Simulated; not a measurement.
Results at the PBE0-D4/def2-TZVP geometry: LUMO energy (PBE/def2-TZVPP) -2.37 eV; size of the dipole moment (ωB97M-V/def2-TZVPP) 1.54 D; LUMO energy (ωB97M-V/def2-TZVPP) -0.01 eV.

(1) Which molecule gave them?
A. `BN=CC`
B. `F[CH2][AlH2]`
C. `SC1[SiH2]S1`
D. `[SiH3]SB1BC1`

Answers

(1) B. The others give `[SiH3]SB1BC1`: -2.58, 2.25, 0.40; `SC1[SiH2]S1`: -1.49, 1.31, 1.11; `BN=CC`: -1.55, 2.79, 1.73.

Wall times of runs on species here: PBE0-D4/def2-TZVP vibrational analysis (4 runs), 45 s to 2.4 min each. They ran on 2 to 4 threads of Arm Neoverse V1 or Arm Neoverse V2 (where recorded). Some shared hosts; development build.
